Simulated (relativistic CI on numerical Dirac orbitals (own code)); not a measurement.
Radial Dirac CI calculation of Gd19+.

Command:

```sh
python run_levels.py task.json out
```

Input:

```
atom Gd  Z=64  charge=19  electrons=45
nucleus A=158  rms_radius_fm=5.1569
hamiltonian dirac-coulomb  breit=on  qed=on  c_scale=1
orbitals kli  potential=per-configuration
slater_scale 1
correlation none
mixing on
grid step=0.0125 r_max=7.5
scf mixing=0.2 start=green max_iterations=150 tolerance=2e-08 node_fill=0.05
configurations
  [Kr] 4d9
  [Ar] 3d10 4s2 4p5 4d10
end
```

Output:

```
SCF 1: [Kr] 4d9
 iter      energy (Ha)   residual   last orbital (Ha)
    1    -11000.640577   5.64e+00    -40.54421
    2    -11063.610362   4.28e+00    -35.16908
    3    -11144.917397   3.54e-01    -22.16224
    4    -11145.407391   1.94e-01    -22.96095
    5    -11145.507600   2.20e-02    -22.22238
    6    -11145.508965   9.10e-03    -22.21206
    7    -11145.509146   4.20e-04    -22.17949
    8    -11145.509165   9.58e-05    -22.18033
    9    -11145.509170   1.45e-05    -22.18070
   10    -11145.509169   7.60e-07    -22.18067
   11    -11145.509169   1.93e-08    -22.18066
SCF 2: [Ar] 3d10 4s2 4p5 4d10
 iter      energy (Ha)   residual   last orbital (Ha)
    1    -10993.947759   5.65e+00    -40.54421
    2    -11057.524291   4.29e+00    -35.15010
    3    -11139.376972   3.60e-01    -22.12796
    4    -11139.894874   1.92e-01    -22.93191
    5    -11139.991260   2.39e-02    -22.20125
    6    -11139.992922   9.60e-03    -22.18908
    7    -11139.993126   4.33e-04    -22.15417
    8    -11139.993144   1.31e-04    -22.15494
    9    -11139.993150   1.47e-05    -22.15540
   10    -11139.993150   8.22e-07    -22.15536
   11    -11139.993150   2.14e-08    -22.15536
   12    -11139.993150   2.41e-10    -22.15536
orbital energies (Ha): 3p3/2 -73.9411  3d3/2 -62.5474  3d5/2 -61.4014  4s -30.7962  4p1/2 -28.1476  4p3/2 -26.8409  4d3/2 -22.4387  4d5/2 -22.1807
configuration averages (Ha): Dirac-Coulomb, Breit, QED
  4p6 4d9                     -11145.509169   10.354312    6.949790
  4p5 4d10                    -11139.993150   10.335255    6.947908
levels: no., configuration, term, J, E (cm-1), weight
   1 4p6 4d9                2D   5/2              0.0  1.00
   2 4p6 4d9                2D   3/2          54672.5  1.00
   3 4p5 4d10               2P*  3/2        1132333.1  1.00
   4 4p5 4d10               2P*  1/2        1419019.9  1.00
lowest total energy -11128.304710 Ha
end: converged
```

Against the reference input this run has: SCF mixing 0.2. The reference run ends at -11128.304710 Ha with Breit and QED terms. The change (SCF mixing 0.2) leaves the energy and the levels as they were.
